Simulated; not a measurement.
`CC(C)[Si]O` and `BNC(C)C` differ in one atom or group.

PBE0-D4/def2-TZVP geometries, multiplicity 1. Each molecule was computed in one conformer, which needn't be the lowest.

```json
{"property": "LUMO energy (B3LYP/def2-TZVPP) / eV", "`CC(C)[Si]O`": "-1.74"}
{"property": "size of the dipole moment (PBE/def2-TZVPP) / D", "`CC(C)[Si]O`": "2.44"}
{"property": "size of the dipole moment (B3LYP/def2-TZVPP) / D", "`CC(C)[Si]O`": "2.39"}
{"property": "LUMO energy (PBE0/def2-TZVPP) / eV", "`CC(C)[Si]O`": "-1.54"}
{"property": "HOMO energy (PBE0/def2-TZVPP) / eV", "`CC(C)[Si]O`": "-6.11"}
{"property": "HOMO–LUMO gap (PBE/def2-TZVPP) / eV", "`CC(C)[Si]O`": "2.67"}
```

Question: Give the same properties after the change, and the shifts. (Best estimate.)

Answer: the program gave:
```csv
property,`BNC(C)C`,shift
LUMO energy (B3LYP/def2-TZVPP) / eV,0.03,1.77
size of the dipole moment (PBE/def2-TZVPP) / D,2.24,-0.20
size of the dipole moment (B3LYP/def2-TZVPP) / D,2.10,-0.29
LUMO energy (PBE0/def2-TZVPP) / eV,0.27,1.81
HOMO energy (PBE0/def2-TZVPP) / eV,-7.83,-1.72
HOMO–LUMO gap (PBE/def2-TZVPP) / eV,5.90,3.23
```

With PBE0 the HOMO falls by 1.72 eV and the LUMO rises by 1.81 eV, so the gap widens by about 3.53 eV. PBE moves the HOMO by -1.52 eV and ωB97M-V by -1.98 eV. The zero-point energy changes by 68.4 kJ/mol with +6 modes. Dipoles are sizes alone; their direction can turn.

B3LYP here is the variant with VWN-RPA as its local correlation; programs differ in this.

Positive LUMOs are unbound, so they and the gaps depend on the basis.

Wall-clock times of runs on species here (13 to 15 atoms): PBE0-D4/def2-TZVPP single point (2 runs), 2.6 to 2.7 s each; B97M-V/def2-TZVPP single point (2 runs), 8.5 to 9 s each; wB97M-V/def2-TZVPP single point (2 runs), 11 s each; PBE0-D4/def2-TZVP relaxation (2 runs), 14 to 39 s each; PBE0-D4/def2-TZVP vibrational analysis (2 runs), 2.5 to 2.9 min each. They ran on 4 threads of Arm Neoverse V2. The hosts were shared, and the program was a development build.
